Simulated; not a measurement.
**Isomers**

Structures of C3H4Si, closed shell, relaxed at PBE0-D4/def2-TZVP (vibrations not checked; lower isomers may exist, and structures with a doubtful reference or unclear bonds are left out). Program: an electronic-structure code. Basis: def2-TZVPP. Cores are frozen in the correlated methods. B3LYP uses VWN-RPA correlation.

Task: Rank them by CCSD(T) energy, lowest first, and give each one's height above the lowest. Links in brackets join atoms within 1.22 times the sum of their covalent radii (1.1 for two metals). (Judge from chemistry; the value comes from the calculation.)
A.
C₃H₄Si (C=[si]1cc1)
```
8
angstrom
C -1.3103 1.4102 -0.1937
Si -0.1672 0.1795 -0.0246
C 1.3040 -0.6263 0.5606
C 0.5866 -1.4087 -0.2810
H -2.1778 1.2796 -0.8261
H -1.1949 2.3506 0.3277
H 2.2323 -0.7721 1.1008
H 0.7274 -2.4129 -0.6637
```
B.
C₃H₄Si (C#C[SiH]=C)
```
8
angstrom
C 1.3504 1.9417 -0.6367
C 0.7141 1.0569 -0.1176
Si -0.2266 -0.2448 0.6962
C -0.9879 -1.5048 -0.1482
H 1.9114 2.7208 -1.1006
H -0.2678 -0.1053 2.1631
H -0.9461 -1.5902 -1.2271
H -1.5474 -2.2742 0.3708
```
C.
C₃H₄Si (C1=C2C[SiH]12)
```
8
angstrom
C -0.2341 1.5330 -0.2706
C -0.2713 0.1395 -0.3440
C 0.2598 -0.8225 0.2856
Si 1.2682 0.7933 0.9207
H 0.1199 2.0931 -1.1320
H -1.0318 2.0106 0.2899
H 2.3364 0.8275 -0.1706
H 0.2472 -1.8864 0.4245
```
D.
C₃H₄Si (C#CC=[SiH2])
```
8
angstrom
C 1.2375 1.7818 -0.5652
C 0.6067 0.9091 -0.0188
Si -0.9149 -1.4009 -0.1906
C -0.1258 -0.1049 0.6127
H 1.7935 2.5514 -1.0444
H -0.1956 -0.0606 1.6974
H -0.8897 -1.5645 -1.6567
H -1.6607 -2.4159 0.5791
```

Result: The calculation gives: B (0.000 eV), C (0.131 eV), D (0.394 eV), A (0.590 eV). Heights count from the lowest.

Task: Do PBE-D4, r2SCAN-D4, PBE0-D4, B3LYP-D4, wB97M-V, HF, MP2 give the same order? (Judge from chemistry; the calculation decides.)

Result: The calculation gives: Lowest first: PBE-D4 C < B < D < A; r2SCAN-D4 C < B < D < A; PBE0-D4 C < B < D < A; HF B < D < C < A. The others agree with CCSD(T).

T1 diagnostic: at most 0.017. The restricted Hartree–Fock reference is unstable towards an unrestricted one at one or more of these structures.

For scale, one of the runs: CCSD(T)/def2-TZVPP, 191 basis functions, launched by `dft run in.yaml --threads 2 --pin off --events-out ev --progress --plain --max-ram 4352MiB`. Hardware: 2 CPU threads of an Arm Neoverse V2, shared host. Wall time 37 s; peak host memory 2 GiB.
